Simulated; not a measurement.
The numbers below are computed, except where a source is named.
The californium ion Cf6+, 92 electrons, occupied as [Rn] 5f6. Level of theory: scalar-relativistic Kohn-Sham, PBE, spin-polarised, spherical densities, finite nucleus; open shells are filled with parallel spins first (spin-orbit coupling, left out, can overturn this in heavy ions); Fermi nuclear charge, rms radius 5.84 fm (estimated from 0.836 A^(1/3) + 0.57 fm) (a radial shooting solver on a logarithmic mesh with Libxc functionals).

Unscreened Slater integrals over Kohn-Sham orbitals (hartree). They are taken over the spin-up orbitals. Empty in this configuration: 6d.

integral      value
F0(5f,5f)   0.89590
F2(5f,5f)   0.45689
F4(5f,5f)   0.30257
F6(5f,5f)   0.22373
F0(5f,6p)   0.69956
F2(5f,6p)   0.30841
G2(5f,6p)   0.17951
G4(5f,6p)   0.13850
F0(5f,6s)   0.78972
G3(5f,6s)   0.23474
F0(5f,5d)    1.0069
F2(5f,5d)   0.49864
F4(5f,5d)   0.32784
G1(5f,5d)   0.60611
G3(5f,5d)   0.37798
G5(5f,5d)   0.27115
F0(5f,6d)   0.57413
F2(5f,6d)   0.20541
F4(5f,6d)   0.11152
G1(5f,6d)  0.091469
G3(5f,6d)  0.078618
G5(5f,6d)  0.062532
F0(6p,6p)   0.61452
F2(6p,6p)   0.33931
F0(6p,6s)   0.66213
G1(6p,6s)   0.41574
F0(6p,5d)   0.74086
F2(6p,5d)   0.25962
G1(6p,5d)  0.074793
G3(6p,5d)  0.073206
F0(6p,6d)   0.52963
F2(6p,6d)   0.27207
G1(6p,6d)   0.30851
G3(6p,6d)   0.19738
F0(6s,6s)   0.73015
F0(6s,5d)   0.85276
G2(6s,5d)   0.14859
F0(6s,6d)   0.55456
G2(6s,6d)   0.16604
F0(5d,5d)    1.1757
F2(5d,5d)   0.62357
F4(5d,5d)   0.42639
F0(5d,6d)   0.59685
F2(5d,6d)   0.16048
F4(5d,6d)  0.074359
G0(5d,6d)  0.030470
G2(5d,6d)  0.040361
G4(5d,6d)  0.035133
F0(6d,6d)   0.47795
F2(6d,6d)   0.26230
F4(6d,6d)   0.17985

Derived for the open shells (J is the average intra-shell exchange parameter used in DFT+U). 5f: F4/F2 = 0.662, F6/F2 = 0.490, J = (286 F2 + 195 F4 + 250 F6)/6435 = 0.03817 hartree.

Time and hardware: the run behind this took 0.33 s on one thread (processor not recorded).
